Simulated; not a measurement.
All-electron atom: U in [Rn] 5f1 6d1 7s2 7p2 (not the ground configuration).

Method: Dirac Kohn-Sham, PBEsol, spin-unpolarised, spherical densities, point nucleus; open shells are shared between the two j in proportion to 2j + 1; computed with a radial shooting solver on a logarithmic mesh with Libxc functionals.

Energy parts (eV):
total: -763972.59
kinetic: 937586.56
electron-nucleus: -1972408.42
Hartree: 283664.67
exchange-correlation: -12815.40

Orbitals (lengths in bohr, moments of r in powers of bohr; r(max) is where P^2 peaks):
orbital      occ.  eigenvalue (eV)       <r^4>   <1/r>      <r^2>    r(max)  small-component weight
1s1/2           2        -115812.4   1.955e-07   123.0  0.0002614  0.008112                1.28e-01
2s1/2           2        -21640.70  0.00002655   31.08   0.003854   0.04853                3.01e-02
2p1/2           2        -20863.57  0.00001521   30.96   0.002657   0.03464                3.02e-02
2p3/2           4        -17035.86  0.00002873   22.78   0.003823   0.04358                2.55e-02
3s1/2           2        -5474.035   0.0009451   11.30    0.02494    0.1370                1.03e-02
3p1/2           2        -5121.909   0.0008024   11.19    0.02241    0.1268                1.03e-02
3p3/2           4        -4240.000    0.001276   9.028    0.02854    0.1446                8.89e-03
3d3/2           4        -3684.233   0.0008076   8.932    0.02142    0.1112                8.78e-03
3d5/2           6        -3505.385   0.0009221   8.497    0.02305    0.1159                8.44e-03
4s1/2           2        -1405.746     0.01921   4.841     0.1157    0.3049                3.74e-03
4p1/2           2        -1247.394     0.01958   4.726     0.1155    0.3009                3.64e-03
4p3/2           4        -1017.332     0.02988   3.982     0.1431    0.3355                3.11e-03
4d3/2           4        -765.6843     0.03139   3.802     0.1426    0.3232                2.90e-03
4d5/2           6        -723.3966     0.03528   3.649     0.1514    0.3331                2.77e-03
4f5/2           6        -392.7086     0.03772   3.383     0.1452    0.2833                2.43e-03
4f7/2           8        -381.6883     0.03993   3.325     0.1496    0.2876                2.38e-03
5s1/2           2        -323.9858      0.3461   2.149     0.4970    0.6338                1.21e-03
5p1/2           2        -262.4983      0.4160   2.037     0.5402    0.6523                1.11e-03
5p3/2           4        -207.7367      0.6371   1.763     0.6684    0.7240                9.31e-04
5d3/2           4        -117.6819       1.066   1.545     0.8429    0.7821                7.43e-04
5d5/2           6        -109.4773       1.208   1.488     0.8967    0.8055                7.04e-04
6s1/2           2         -58.6172       7.444  0.9325      2.294     1.332                3.14e-04
6p1/2           2         -39.9575       11.43  0.8362      2.807     1.444                2.58e-04
6p3/2           4         -29.8371       18.78  0.7254      3.584     1.619                2.05e-04
5f5/2    0.428571         -15.3601       7.752   1.011      2.009     1.021                3.49e-04
5f7/2    0.571429         -14.3392       8.496  0.9901      2.096     1.039                3.36e-04
6d3/2         0.4          -8.1046       85.61  0.5149      7.187     2.078                1.06e-04
7s1/2           2          -7.4480       276.4  0.3631      13.69     3.110                5.50e-05
6d5/2         0.6          -7.2217       103.0  0.4916      7.859     2.160                9.68e-05
7p1/2    0.666667          -3.6865       669.5  0.2925      20.85     3.720                3.51e-05
7p3/2     1.33333          -2.5767        1192  0.2522      27.68     4.265                2.64e-05

The highest occupied level is 7p3/2 at -2.577 eV. The density falls to 0.001 e/bohr^3 at r = 5.80 bohr. Summed over all electrons, <r^2> = 130.9 bohr^2, which gives a Langevin (diamagnetic) susceptibility term of -104 x 10^-6 cm^3/mol.

Timing: the calculation behind this needed 0.26 s of wall time on one thread (processor not recorded).
